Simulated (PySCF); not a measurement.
CH5O, charge +1. Atoms are numbered in the order given.

```xyz
7

C     -0.7968    -0.0180     0.0000
O      0.7186     0.0866     0.0000
H     -1.1043     0.5054     0.8985
H     -1.1043     0.5054    -0.8985
H     -1.0631    -1.0701     0.0000
H      1.1518    -0.2629     0.8022
H      1.1518    -0.2629    -0.8022
```
Charge +1, spin multiplicity 1.

Geometry: B3LYP-D3(BJ)/def2-TZVP. The isomer is the one that the SMILES or the coordinates give; other isomers of the formula were not compared.

Computed with PySCF with CAM-B3LYP/def2-TZVPD.

Mulliken values depend strongly on the basis, most of all with diffuse functions as here. ESP charges are fitted to the potential on shells at 1.4 to 2.0 van der Waals radii. Atomic charges (e):

```csv
atom,IAO,meta-Löwdin,ESP fit,Mulliken
C1,-0.20,-0.10,-0.14,-0.51
O2,-0.35,-0.30,-0.43,-0.33
H3,0.22,0.19,0.21,0.32
H4,0.22,0.19,0.21,0.32
H5,0.21,0.17,0.16,0.35
H6,0.45,0.43,0.49,0.43
H7,0.45,0.43,0.49,0.43
```
